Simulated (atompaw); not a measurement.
**Logarithmic derivatives: Ac, PAW (atompaw)**

* Element: Ac (Z = 89)
* Generator: atompaw 4.2.0.5
* Type: PAW
* Functional: PBE
* Relativity: scalar-relativistic
* Frozen core: [Xe] 4f14 5d10 6s2
* Valence charge: 9
* Reference configuration: 5f0 6p6 6d1 7s1 7p0 (charge +1)
* Partial waves: 7s (bound): rc 3.00 bohr; 7s channel at 0.15 Ry: rc 3.00 bohr; 6p (bound): rc 2.15 bohr; 7p (bound, empty): rc 3.00 bohr; 6d (bound): rc 3.00 bohr; 6d channel at 0.15 Ry: rc 3.00 bohr; 5f (bound, empty): rc 2.00 bohr; 5f channel at 0.55 Ry: rc 3.00 bohr
* Local potential: vpsmatchnc scheme with l = 4 at -0.5 Ry, radius 2.10 bohr
* Core correction: smooth core density matched at 2.10 bohr
* Augmentation charge: sinc compensation charge, radius 2.55 bohr; PAW radius 3.00 bohr; waves and projectors: custom polynom2 7 10 vanderbiltortho

The phase is arctan(r·u′/u) with u = r·R(r), unwrapped; energies in Ry, scanned from -4 to 5 Ry. A pole is an energy at which the radial function vanishes at the test radius. The pseudo phase is shifted by a multiple of π to meet the all-electron one at the reference energy, and phase errors are pseudo minus all-electron; the curves can meet again beyond the range given. Levels narrower than the energy grid can be missing from the lists of poles.

| channel | radius (bohr) | reference energy (Ry) | poles, all-electron | poles, pseudo | unbroken range about the reference energy with phases within 0.05 rad | phase error 1 Ry above the reference energy (rad) |
| --- | --- | --- | --- | --- | --- | --- |
| s | 3.01 | -0.64 | -3.30, 2.61 | 2.19 | -3.0 to 2.4 | -0.000 |
| p | 3.01 | -0.38 | -1.54, 4.40 | -2.74, -1.52, 3.46 | -2.0 to 0.5 | +0.064 |
| d | 3.01 | -0.55 | 0.71 | 0.72 | below 2.7 | +0.000 |
| f | 3.01 | -0.41 | -0.17, 3.89 | -0.18, 0.88 | below 0.7 | -0.001 |

Note: ghost states, extra bound levels that the all-electron valence spectrum of the same l lacks: s at -224.1 eV, s at -59.7 eV, p at -39.0 eV. A true bound ghost makes a file unfit for plane-wave use.

Phases in the p channel:

```json
{"E (Ry)": "-4.00", "all-electron": "1.355", "pseudo": "4.379"}
{"E (Ry)": "-3.76", "all-electron": "1.341", "pseudo": "4.328"}
{"E (Ry)": "-3.52", "all-electron": "1.323", "pseudo": "4.238"}
{"E (Ry)": "-3.28", "all-electron": "1.299", "pseudo": "4.013"}
{"E (Ry)": "-3.04", "all-electron": "1.266", "pseudo": "2.855"}
{"E (Ry)": "-2.80", "all-electron": "1.212", "pseudo": "1.666"}
{"E (Ry)": "-2.56", "all-electron": "1.110", "pseudo": "1.375"}
{"E (Ry)": "-2.32", "all-electron": "0.822", "pseudo": "1.066"}
{"E (Ry)": "-2.08", "all-electron": "-0.468", "pseudo": "-0.349"}
{"E (Ry)": "-1.84", "all-electron": "-1.341", "pseudo": "-1.339"}
{"E (Ry)": "-1.60", "all-electron": "-1.544", "pseudo": "-1.536"}
{"E (Ry)": "-1.36", "all-electron": "-1.632", "pseudo": "-1.624"}
{"E (Ry)": "-1.12", "all-electron": "-1.688", "pseudo": "-1.682"}
{"E (Ry)": "-0.88", "all-electron": "-1.732", "pseudo": "-1.728"}
{"E (Ry)": "-0.64", "all-electron": "-1.772", "pseudo": "-1.771"}
{"E (Ry)": "-0.40", "all-electron": "-1.814", "pseudo": "-1.814"}
{"E (Ry)": "-0.16", "all-electron": "-1.862", "pseudo": "-1.861"}
{"E (Ry)": "0.08", "all-electron": "-1.923", "pseudo": "-1.917"}
{"E (Ry)": "0.32", "all-electron": "-2.007", "pseudo": "-1.988"}
{"E (Ry)": "0.56", "all-electron": "-2.136", "pseudo": "-2.086"}
{"E (Ry)": "0.80", "all-electron": "-2.354", "pseudo": "-2.231"}
{"E (Ry)": "1.04", "all-electron": "-2.755", "pseudo": "-2.465"}
{"E (Ry)": "1.28", "all-electron": "-3.366", "pseudo": "-2.855"}
{"E (Ry)": "1.52", "all-electron": "-3.885", "pseudo": "-3.393"}
{"E (Ry)": "1.76", "all-electron": "-4.177", "pseudo": "-3.861"}
{"E (Ry)": "2.00", "all-electron": "-4.339", "pseudo": "-4.155"}
{"E (Ry)": "2.24", "all-electron": "-4.439", "pseudo": "-4.333"}
{"E (Ry)": "2.48", "all-electron": "-4.506", "pseudo": "-4.450"}
{"E (Ry)": "2.72", "all-electron": "-4.554", "pseudo": "-4.535"}
{"E (Ry)": "2.96", "all-electron": "-4.590", "pseudo": "-4.601"}
{"E (Ry)": "3.20", "all-electron": "-4.619", "pseudo": "-4.657"}
{"E (Ry)": "3.44", "all-electron": "-4.643", "pseudo": "-4.709"}
{"E (Ry)": "3.68", "all-electron": "-4.664", "pseudo": "-4.760"}
{"E (Ry)": "3.92", "all-electron": "-4.681", "pseudo": "-4.814"}
{"E (Ry)": "4.16", "all-electron": "-4.697", "pseudo": "-4.877"}
{"E (Ry)": "4.40", "all-electron": "-4.712", "pseudo": "-4.955"}
{"E (Ry)": "4.64", "all-electron": "-4.726", "pseudo": "-5.061"}
{"E (Ry)": "4.88", "all-electron": "-4.739", "pseudo": "-5.220"}
```

Cost: the atompaw run behind this took 17 s of wall time on one thread (processor not recorded).
